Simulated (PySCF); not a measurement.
Isomers of C4H7NSi, one GFN2-xTB conformer each. Single-point energies are computed at PBE0/pcSseg-1 (PySCF, gas phase, no added dispersion term), electronic only.

```json
{"SMILES": "C/N=C\\C#C[SiH3]", "GFN2-xTB relative energy (kJ/mol)": "131.3"}
{"SMILES": "C=C1CC=N[SiH2]1", "GFN2-xTB relative energy (kJ/mol)": "0.0"}
{"SMILES": "C#C/C=N\\C[SiH3]", "GFN2-xTB relative energy (kJ/mol)": "161.4"}
{"SMILES": "CC#C/C=N/[SiH3]", "GFN2-xTB relative energy (kJ/mol)": "59.4"}
{"SMILES": "C#C[Si@@H](N)C=C", "GFN2-xTB relative energy (kJ/mol)": "186.8"}
{"SMILES": "[SiH3]/N=C\\C1=CC1", "GFN2-xTB relative energy (kJ/mol)": "143.4"}
{"SMILES": "C#CC/C=N\\[SiH3]", "GFN2-xTB relative energy (kJ/mol)": "87.0"}
{"SMILES": "C/N=C/C#C[SiH3]", "GFN2-xTB relative energy (kJ/mol)": "133.2"}
{"SMILES": "C/C=C/[SiH2]C#N", "GFN2-xTB relative energy (kJ/mol)": "120.7"}
{"SMILES": "C/C=C\\[SiH2]C#N", "GFN2-xTB relative energy (kJ/mol)": "121.1"}
```

Conformers: `[CH:1]#[C:2]/[CH:3]=[N:4]\[CH2:5][SiH3:6]` with C3–N4–C5–Si6 -100°; `[CH:1]#[C:2][Si@@H:3]([NH2:4])[CH:5]=[CH2:6]` with C2–Si3–N4–H 77° and -62°, C2–Si3–C5–C6 122°; `[SiH3:1]/[N:2]=[CH:3]\[C:4]1=[CH:5][CH2:6]1` with N2–C3–C4–C5 175°; `[CH:1]#[C:2][CH2:3]/[CH:4]=[N:5]\[SiH3:6]` with C2–C3–C4–N5 -131°; `[CH3:1]/[CH:2]=[CH:3]/[SiH2:4][C:5]#[N:6]` with C2–C3–Si4–C5 112°; `[CH3:1]/[CH:2]=[CH:3]\[SiH2:4][C:5]#[N:6]` with C2–C3–Si4–C5 52°.

Q: What does PBE0/pcSseg-1 give for the same structures?

A: 
| SMILES | PBE0/pcSseg-1 E (Eh) | PBE0/pcSseg-1 (kJ/mol) | GFN2-xTB (kJ/mol) | point group |
| --- | --- | --- | --- | --- |
| C/C=C/[SiH2]C#N | -500.43886 | 0.0 | 120.7 | C1 |
| C=C1CC=N[SiH2]1 | -500.43734 | 4.0 | 0.0 | Cs |
| C/C=C\[SiH2]C#N | -500.43616 | 7.1 | 121.1 | C1 |
| C#C[Si@@H](N)C=C | -500.40944 | 77.3 | 186.8 | C1 |
| CC#C/C=N/[SiH3] | -500.38483 | 141.9 | 59.4 | – |
| C/N=C\C#C[SiH3] | -500.37491 | 167.9 | 131.3 | – |
| C/N=C/C#C[SiH3] | -500.37479 | 168.2 | 133.2 | – |
| C#CC/C=N\[SiH3] | -500.37159 | 176.6 | 87.0 | C1 |
| C#C/C=N\C[SiH3] | -500.35689 | 215.2 | 161.4 | C1 |
| [SiH3]/N=C\C1=CC1 | -500.35605 | 217.4 | 143.4 | near Cs |

GFN2-xTB puts C=C1CC=N[SiH2]1 lowest instead; measured from each level's own lowest isomer, the values differ by up to 120.7 kJ/mol (C/C=C/[SiH2]C#N: 120.7 against 0.0). As drawn, the lowest has a C≡N group and an Si–C bond, which the highest lacks; the highest has a three-membered ring and a C=N bond, which the lowest lacks. Neighbours about 10 kJ/mol apart or less (C/C=C/[SiH2]C#N and C=C1CC=N[SiH2]1; C=C1CC=N[SiH2]1 and C/C=C\[SiH2]C#N; C/N=C\C#C[SiH3] and C/N=C/C#C[SiH3]; C/N=C/C#C[SiH3] and C#CC/C=N\[SiH3]; others) can change places with a better method, another conformer or zero-point energy. C/C=C/[SiH2]C#N and C/C=C\[SiH2]C#N are stereoisomers, 7.1 kJ/mol apart in the conformers taken. C/N=C\C#C[SiH3] and C/N=C/C#C[SiH3] are stereoisomers, 0.3 kJ/mol apart in the conformers taken.

Q: Which frontier levels, dipoles and rotational constants go with these structures?

A: 
| SMILES | HOMO (eV, PBE0/pcSseg-1) | LUMO (eV) | dipole (D) | A, B, C (MHz) |
| --- | --- | --- | --- | --- |
| C/C=C/[SiH2]C#N | -8.13 | -0.77 | 4.62 | 6605, 1234, 1096 |
| C=C1CC=N[SiH2]1 | -6.96 | -0.56 | 2.28 | 4622, 3139, 1935 |
| C/C=C\[SiH2]C#N | -8.05 | -0.92 | 3.86 | 3866, 2078, 1496 |
| C#C[Si@@H](N)C=C | -7.44 | -0.50 | 1.05 | 3814, 1988, 1437 |
| CC#C/C=N/[SiH3] | -7.08 | -1.42 | 2.22 | 23343, 876.8, 858.2 |
| C/N=C\C#C[SiH3] | -7.50 | -1.52 | 1.77 | 9100, 1064, 969.2 |
| C/N=C/C#C[SiH3] | -7.56 | -1.45 | 1.42 | 26299, 819.6, 806.2 |
| C#CC/C=N\[SiH3] | -6.95 | -0.73 | 1.48 | 9331, 1181, 1144 |
| C#C/C=N\C[SiH3] | -7.55 | -1.38 | 1.71 | 5345, 1639, 1404 |
| [SiH3]/N=C\C1=CC1 | -7.03 | -1.94 | 2.27 | 6897, 1686, 1390 |

Cost: 10 timed runs behind this (PBE0/pcSseg-1 NMR shielding; inputs of 13 atoms) took 13 to 29 s of wall time each (median 26 s), on one thread of Arm Neoverse N1 or Arm Neoverse V2. The hosts were shared, so the times are rough.
